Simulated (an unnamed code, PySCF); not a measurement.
Al2(mu-F)2(OH)4 (Al₂F₂H₄O₄), SMILES [OH][Al]([F])[OH].[OH][Al]([OH])[F] (of the two monomers; the molecule is their bridged dimer), neutral, multiplicity 1.

Geometry optimised at B3LYP-D3(BJ)/def2-SVP. The isomer is the one that the SMILES or the coordinates give; other isomers of the formula were not compared. The values are those of a single conformer.

Vertical ionisation energy (IE) and electron affinity (EA) in eV. Rows of orbital energies are one-electron estimates. Where ΔSCF, EOM or ADC give a negative EA the extra electron is unbound and the value depends on the basis.

```
level                                                                        IE     EA
------------------------------------------------------------------------  -----  -----
−ε(HOMO), −ε(LUMO), CAM-B3LYP/def2-TZVP (PySCF)                           10.57  -0.40
−ε(HOMO), −ε(LUMO), PBE/def2-TZVP (PySCF)                                  7.27   1.30
ΔSCF, CAM-B3LYP/def2-SVPD (unnamed code), final states of multiplicity 2 and 2  11.61  -0.40
ΔSCF, PBE/def2-SVPD (unnamed code), final states of multiplicity 2 and 2        10.06  -0.07
```

Problem. What vertical singlet–triplet gap does ΔSCF give with CAM-B3LYP/def2-SVPD (unnamed code) and with PBE/def2-SVPD (unnamed code)? (Estimate from the structure and the level; the computed values follow.)

Solution. 7.48 and 5.99 eV (triplet above singlet where positive).
